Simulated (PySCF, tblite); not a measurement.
Isomers of C5H12N2. Method: GFN2-xTB as coded in tblite; computed harmonic values from a numerical Hessian at the method's own geometry, unscaled. Against measured fundamentals such values can be off by several per cent, at times by over 20. One conformer each.

Electronic energies: PBE0/pcSseg-1 single points on the GFN2-xTB geometries (PySCF, gas phase).

```json
{"SMILES": "CNN(C)C1CC1", "electronic energy, lowest = 0 (kcal/mol)": "43.9"}
{"SMILES": "CCN1CCCN1", "electronic energy, lowest = 0 (kcal/mol)": "20.5"}
{"SMILES": "CCNNC1CC1", "electronic energy, lowest = 0 (kcal/mol)": "41.0"}
{"SMILES": "CN(C)/C=C\\CN", "electronic energy, lowest = 0 (kcal/mol)": "23.1"}
{"SMILES": "C/C=N\\N(C)CC", "electronic energy, lowest = 0 (kcal/mol)": "32.5"}
{"SMILES": "C[C@@]1(N)CCNC1", "electronic energy, lowest = 0 (kcal/mol)": "0.0"}
```

Q: How do GFN2-xTB zero-point energies change the relative energies?

A: 
```json
{"SMILES": "C[C@@]1(N)CCNC1", "ZPE (kcal/mol)": "107.4", "of it from modes above 1550 cm⁻¹": "55.3", "electronic (kcal/mol)": "0.0", "with ZPE, lowest = 0 (kcal/mol)": "0.0", "lowest mode (cm⁻¹)": "60", "rings": "1"}
{"SMILES": "CCN1CCCN1", "ZPE (kcal/mol)": "107.0", "of it from modes above 1550 cm⁻¹": "51.8", "electronic (kcal/mol)": "20.5", "with ZPE, lowest = 0 (kcal/mol)": "20.1", "lowest mode (cm⁻¹)": "76", "rings": "1"}
{"SMILES": "CN(C)/C=C\\CN", "ZPE (kcal/mol)": "105.2", "of it from modes above 1550 cm⁻¹": "57.1", "electronic (kcal/mol)": "23.1", "with ZPE, lowest = 0 (kcal/mol)": "20.9", "lowest mode (cm⁻¹)": "46", "rings": "0"}
{"SMILES": "C/C=N\\N(C)CC", "ZPE (kcal/mol)": "104.4", "of it from modes above 1550 cm⁻¹": "54.0", "electronic (kcal/mol)": "32.5", "with ZPE, lowest = 0 (kcal/mol)": "29.5", "lowest mode (cm⁻¹)": "83", "rings": "0"}
{"SMILES": "CCNNC1CC1", "ZPE (kcal/mol)": "105.5", "of it from modes above 1550 cm⁻¹": "52.5", "electronic (kcal/mol)": "41.0", "with ZPE, lowest = 0 (kcal/mol)": "39.1", "lowest mode (cm⁻¹)": "52", "rings": "1"}
{"SMILES": "CNN(C)C1CC1", "ZPE (kcal/mol)": "104.9", "of it from modes above 1550 cm⁻¹": "51.9", "electronic (kcal/mol)": "43.9", "with ZPE, lowest = 0 (kcal/mol)": "41.4", "lowest mode (cm⁻¹)": "82", "rings": "1"}
```

The zero-point energies span 3.0 kcal/mol, from `C/C=N\N(C)CC` to `C[C@@]1(N)CCNC1`. The order is unchanged.

Q: And how do the electronic energies of GFN2-xTB itself compare?

A: `C[C@@]1(N)CCNC1` 0.0; `CCN1CCCN1` 10.4; `CN(C)/C=C\CN` 25.5; `C/C=N\N(C)CC` 20.0; `CCNNC1CC1` 37.7; `CNN(C)C1CC1` 33.5 kcal/mol, lowest = 0. Against the energies above, taken from the same isomer `C[C@@]1(N)CCNC1`, the largest difference is 12.5 kcal/mol.

Q: What do entropy and thermal enthalpy add at 298.15 K and 1 bar (rigid rotor, harmonic oscillator, one conformer each)?

A: 
```csv
SMILES,point group,symmetry number,S (cal/(mol K)),H − H(0) (kcal/mol),ZPE + H − H(0) − TS (kcal/mol)
C[C@@]1(N)CCNC1,C1,1,83.4,5.26,87.8
CCN1CCCN1,C1,1,85.3,5.34,86.9
CN(C)/C=C\CN,C1,1,92.4,6.31,83.9
C/C=N\N(C)CC,C1,1,92.2,6.38,83.3
CCNNC1CC1,C1,1,90.2,5.86,84.5
CNN(C)C1CC1,C1,1,88.2,5.86,84.5
```

Timing: 6 of the runs behind this (PBE0/pcSseg-1 NMR shielding; inputs of 19 atoms) took 33 to 90 s of wall time each (median 71 s), on one thread (processor not recorded).
